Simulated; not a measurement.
Sg, configuration [Rn] 5f14 6d4 7s2. All-electron calculation, scalar-relativistic Kohn-Sham, LDA (Slater exchange, VWN5 correlation), spin-polarised, spherical densities, finite nucleus; open shells are filled with parallel spins first (spin-orbit coupling, left out, can overturn this in heavy ions); Fermi nuclear charge, rms radius 5.97 fm (estimated from 0.836 A^(1/3) + 0.57 fm); hard spherical wall at 3 bohr. Program: a radial shooting solver on a logarithmic mesh with Libxc functionals.

Normalised radial functions P(r) = r R(r), r in bohr:

```
   r/bohr * 5f down, o 7s down (the largest magnitude, 1.17, reaches the edge; | marks zero, & curves that meet)
 0.002187                             * o
 0.002505                             * o
 0.002893                             * o
 0.003315                             * o
 0.003798                             * o
 0.004386                             * o
 0.005025                             * o
 0.005803                             * o
 0.006648                             * o
 0.007617                             *o
 0.008797                             *o
  0.01008                             *o
  0.01155                             &
  0.01333                            o*
  0.01528                            o*
   0.0175                           o *
  0.02021                          o  *
  0.02316                          o  *
  0.02675                          o  *
  0.03064                          o  *
  0.03511                          o  |*
  0.04054                           o |*
  0.04645                            o|*
  0.05322                             |o*
  0.06146                             | o*
  0.07041                             |   &
  0.08132                             |    &
  0.09316                             |   o  *
   0.1067                             |  o     *
   0.1233                             |o         *
   0.1412                           o |            *
   0.1618                        o    |              *
   0.1869                       o     |              *
   0.2141                       o     |             *
   0.2453                         o   |          *
   0.2833                             |o     *
   0.3245                             |*   o
   0.3748                       *     |       o
   0.4294                *            |        o
   0.4919         *                   |     o
   0.5681     *                       o
   0.6509  *                    o     |
   0.7457  *               o          |
   0.8612    *          o             |
   0.9867       *         o           |
     1.13           *           o     |
    1.306               *             | o
    1.496                   *         |          o
    1.727                      *      |                  o
    1.979                        *    |                     o
    2.267                          *  |                    o
    2.619                            *|            o
        3                             &
```

5f down: eigenvalue -8.608 eV, 1 radial node at r = 0.332 bohr, <r> = 0.869 bohr, 90 % of the charge inside 1.35 bohr. 7s down: eigenvalue 25.643 eV, 6 radial nodes at r = 0.0116, 0.0497, 0.129, 0.278, 0.571, 1.26 bohr, <r> = 1.89 bohr, 90 % of the charge inside 2.48 bohr.

The run behind this took 0.43 s of wall time on one thread (processor not recorded).
